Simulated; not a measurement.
Correlation energies from several functionals, in hartree. Species: B+ [He] 2s2; N4+ [He] 2s1; Rn3+ [Hg] 6p3; Au [Xe] 4f14 5d10 6s1; Sb4+ [Kr] 4d10 5s1. Calculated with a radial shooting solver on a logarithmic mesh with Libxc functionals: non-relativistic Kohn-Sham, r2SCAN, spin-polarised, spherical densities, point nucleus; meta-GGA in the generalised Kohn-Sham scheme. Every spin shell is full or empty, so the densities are truly spherical. Functionals are evaluated on that one density, not self-consistently.

[
 {"functional": "PW92", "B+": "-0.25212", "N4+": "-0.21462", "Rn3+": "-8.8248", "Au": "-8.2060", "Sb4+": "-4.6719"},
 {"functional": "VWN5", "B+": "-0.25308", "N4+": "-0.21565", "Rn3+": "-8.8607", "Au": "-8.2397", "Sb4+": "-4.6927"},
 {"functional": "Wigner", "B+": "-0.19354", "N4+": "-0.11375", "Rn3+": "-4.4462", "Au": "-4.2587", "Sb4+": "-2.5225"},
 {"functional": "PBE", "B+": "-0.092268", "N4+": "-0.057131", "Rn3+": "-5.1975", "Au": "-4.8364", "Sb4+": "-2.5935"},
 {"functional": "LYP", "B+": "-0.10662", "N4+": "-0.074395", "Rn3+": "-4.5510", "Au": "-4.2842", "Sb4+": "-2.4518"},
 {"functional": "P86", "B+": "-0.10147", "N4+": "-0.066079", "Rn3+": "-5.8404", "Au": "-5.4322", "Sb4+": "-2.9341"},
 {"functional": "PW91", "B+": "-0.10310", "N4+": "-0.069681", "Rn3+": "-5.5791", "Au": "-5.1861", "Sb4+": "-2.8068"},
 {"functional": "AM05", "B+": "-0.22111", "N4+": "-0.18790", "Rn3+": "-8.3301", "Au": "-7.7312", "Sb4+": "-4.3583"},
 {"functional": "revTPSS", "B+": "-0.099085", "N4+": "-0.057800", "Rn3+": "-5.2341", "Au": "-4.8744", "Sb4+": "-2.6209"},
 {"functional": "SCAN", "B+": "-0.090743", "N4+": "-0.055795", "Rn3+": "-5.2198", "Au": "-4.8727", "Sb4+": "-2.5725"},
 {"functional": "B95", "B+": "-0.10636", "N4+": "-0.077256", "Rn3+": "-6.4831", "Au": "-5.9819", "Sb4+": "-3.1870"}
]

Timing: 5 timed runs behind this needed 0.13 to 0.5 s of wall time each (median 0.28 s), on one thread (processor not recorded).
